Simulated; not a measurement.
A nudged elastic band was laid between two geometries of AlFH$_{5}$NSi (9 atoms, charge 0, multiplicity 1).

These are results of an electronic-structure code, RKS BHLYP-D4/def2-SVP, not measurements.

```
movable images  : 5
climbing image  : yes
spring          : 5.0 eV/Å²
optimiser       : quadratic models (default)
start path      : through a guess of the saddle point
force threshold : 0.05 eV/Å
iteration limit : 60
end points      : relaxed
```

Initial state:

```xyz
9
Properties=species:S:1:pos:R:3
N -0.766 1.481 0.025
Si 0.081 0.170 0.782
Al 0.469 -1.527 -0.935
F 0.762 -3.090 -0.455
H -0.418 1.871 -0.836
H -1.172 2.207 0.594
H 1.364 0.540 1.457
H -0.791 -0.358 1.862
H 0.471 -1.295 -2.493
```

Final state:

```xyz
9
Properties=species:S:1:pos:R:3
N -0.738 1.448 0.044
Si 0.064 0.139 0.841
Al 0.469 -1.561 -0.869
F 0.484 -0.989 -2.431
H -0.453 1.714 -0.884
H -1.072 2.245 0.561
H 1.342 0.488 1.536
H -0.822 -0.379 1.917
H 0.726 -3.104 -0.715
```

**Question.** What changes between the two ends?

**Answer.** No bond is made or broken. The dihedral N1–Si2–Al3–H9 goes from 21 to -158°.

**Question.** Give the energies along the band, and the barrier.

**Answer.** The run converged. The highest image is number 3 of 0 to 6, 1.1 kcal/mol above the first end and 1.6 kcal/mol above the last; the last end lies 0.4 kcal/mol below the first. A vibrational analysis at the climbing image gives one clearly imaginary mode, 46i cm⁻¹: a first-order saddle point.

```json
{"image": "0", "path coordinate (Å)": "0.00", "energy (kcal/mol)": "0.0", "dihedral N1–Si2–Al3–H9 (°)": "21"}
{"image": "1", "path coordinate (Å)": "0.90", "energy (kcal/mol)": "0.3", "dihedral N1–Si2–Al3–H9 (°)": "51"}
{"image": "2", "path coordinate (Å)": "1.80", "energy (kcal/mol)": "0.8", "dihedral N1–Si2–Al3–H9 (°)": "82"}
{"image": "3", "path coordinate (Å)": "2.71", "energy (kcal/mol)": "1.1", "dihedral N1–Si2–Al3–H9 (°)": "113"}
{"image": "4", "path coordinate (Å)": "3.60", "energy (kcal/mol)": "0.8", "dihedral N1–Si2–Al3–H9 (°)": "143"}
{"image": "5", "path coordinate (Å)": "4.50", "energy (kcal/mol)": "0.0", "dihedral N1–Si2–Al3–H9 (°)": "171"}
{"image": "6", "path coordinate (Å)": "5.40", "energy (kcal/mol)": "-0.4", "dihedral N1–Si2–Al3–H9 (°)": "-158"}
```

**Question.** What is the geometry of the highest image?

**Answer.** 
```xyz
9
Properties=species:S:1:pos:R:3
N -0.968 1.361 0.117
Si 0.221 0.253 0.721
Al 0.583 -1.536 -0.918
F -0.671 -2.590 -1.192
H -0.857 1.783 -0.790
H -1.400 2.013 0.752
H 1.534 0.864 1.091
H -0.320 -0.318 1.982
H 1.878 -1.830 -1.763
```

**Question.** What are the harmonic wavenumbers there?

**Answer.** 46i, 113, 175, 224, 385, 412, 444, 509, 694, 714, 823, 857, 874, 953, 1005, 1613, 1992, 2202, 2262, 3680, 3774 cm⁻¹.

The run took 2.9 min on 1 thread of Arm Neoverse V1, with other jobs on the host, peak memory 0.17 GiB.
